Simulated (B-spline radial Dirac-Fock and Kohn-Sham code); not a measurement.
# Magnetic form factor of the 6d shell of Lr⁺

System: Lr⁺, [Rn] 5f13 6d1 7s2 (not the ground configuration).

The run's input, task.json:

```json
{"items": [{
  "Z": 103,
  "q": 1,
  "cfg": [[1, 0, 2], [2, 0, 2], [2, 1, 6], [3, 0, 2], [3, 1, 6], [3, 2, 10], [4, 0, 2], [4, 1, 6], [4, 2, 10], [4, 3, 14], [5, 0, 2], [5, 1, 6], [5, 2, 10], [5, 3, 13], [6, 0, 2], [6, 1, 6], [6, 2, 1], [7, 0, 2]],
  "A": 266,
  "rrms": 5.9465,
  "do": ["scatter"],
  "s": [0.0, 0.05, 0.1, 0.15, 0.2, 0.25, 0.3, 0.35, 0.4, 0.45, 0.5, 0.6, 0.7, 0.8, 0.9, 1.0, 1.1, 1.2, 1.4, 1.6, 1.8, 2.0, 2.5, 3.0, 3.5, 4.0, 5.0, 6.0],
  "pz": [0, 0.1, 0.2, 0.3, 0.4, 0.5, 0.6, 0.8, 1.0, 1.2, 1.4, 1.6, 1.8, 2.0, 2.5, 3.0, 4.0, 5.0, 7.0, 10.0, 15.0, 20.0, 30.0, 40.0, 60.0, 100.0],
  "hv_scatter": [1000, 8047.8, 10000, 17479.3, 20000, 50000, 100000, 200000]
}]}
```

Run with: `python xray_run.py task.json out`

These are calculated numbers from a radial B-spline solver; the model is Dirac-Fock orbitals of the configuration average with a finite nucleus. ⟨j_K⟩ is the integral of the 6d radial density with the spherical Bessel function j_K(4πsr), s = sin θ/λ.

| s (Å⁻¹) | ⟨j0⟩ | ⟨j2⟩ | ⟨j4⟩ |
| --- | --- | --- | --- |
| 0 | 1.0000 | 0.0000 | 0.0000 |
| 0.05 | 0.8813 | 0.0461 | 0.0010 |
| 0.1 | 0.6052 | 0.1407 | 0.0119 |
| 0.15 | 0.3212 | 0.2093 | 0.0393 |
| 0.2 | 0.1198 | 0.2212 | 0.0736 |
| 0.25 | 0.0114 | 0.1900 | 0.1003 |
| 0.3 | -0.0307 | 0.1409 | 0.1123 |
| 0.35 | -0.0361 | 0.0923 | 0.1103 |
| 0.4 | -0.0257 | 0.0529 | 0.0987 |
| 0.45 | -0.0112 | 0.0250 | 0.0822 |
| 0.5 | 0.0014 | 0.0074 | 0.0644 |
| 0.6 | 0.0154 | -0.0060 | 0.0332 |
| 0.7 | 0.0164 | -0.0044 | 0.0126 |
| 0.8 | 0.0115 | 0.0013 | 0.0020 |
| 0.9 | 0.0056 | 0.0059 | -0.0016 |
| 1 | 0.0011 | 0.0081 | -0.0014 |
| 1.1 | -0.0013 | 0.0081 | 0.0004 |
| 1.2 | -0.0020 | 0.0068 | 0.0024 |
| 1.4 | -0.0004 | 0.0030 | 0.0048 |
| 1.6 | 0.0017 | 0.0003 | 0.0046 |

Radial moments of the shell: ⟨r²⟩ = 6.881, ⟨r⁴⟩ = 83.65, ⟨r⁶⟩ = 1663 in powers of bohr.
